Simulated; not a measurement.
Starting geometry of a relaxation: C4H9N, drawn as [CH]CCCN.

```xyz
14

C      1.4343     0.2048    -0.3943
C     -0.0896     0.3192    -0.5034
C     -0.8125    -0.5951     0.5001
N     -2.2632    -0.5024     0.3520
C      1.9408     0.7963     0.9128
H      1.8993     0.7608    -1.2364
H      1.7457    -0.8596    -0.4671
H     -0.3885     0.0308    -1.5347
H     -0.3968     1.3762    -0.3430
H     -0.5397    -0.3101     1.5391
H     -0.5006    -1.6501     0.3394
H     -2.5543     0.4923     0.4935
H     -2.5215    -0.7738    -0.6247
H      3.0465     0.7108     0.9668
```
Charge 0, spin multiplicity 1.

Method: PBE0-D3(BJ)/def2-TZVP, restricted as run.

After 29 energy evaluations the energy has fallen by 356.8 kJ/mol and it rearranges, SMILES C=CCCN. Against the intended bonding: No longer counted as bonds: C1–H6 (1.11 → 2.11 Å). Newly counted as bonds: C5–H6 (2.15 → 1.09 Å). The end point (C1): minimum.

Final geometry:
```xyz
14

C      1.3933    -0.0842    -0.2584
C     -0.0603     0.1454    -0.4965
C     -0.9456    -0.6087     0.5003
N     -2.3758    -0.4747     0.3006
C      2.2688     0.8500     0.0850
H      1.9717     1.8885     0.1971
H      1.7358    -1.1137    -0.3563
H     -0.3244    -0.1869    -1.5092
H     -0.2824     1.2168    -0.4441
H     -0.7068    -0.2711     1.5134
H     -0.6955    -1.6745     0.4707
H     -2.6522     0.4982     0.3569
H     -2.6385    -0.8001    -0.6221
H      3.3118     0.6151     0.2628
```

Another start of this set ends 43.1 kJ/mol lower at this level (CC(C)=CN; C1). Bonds are judged by distance (1.2 times the sum of covalent radii, 1.32 for bridging hydrogen, 1.5 where pieces are held stiffly; atoms across a flat four-ring of two O, N, S or halogen bridges, and doubly bridged s-block atoms, are not joined).
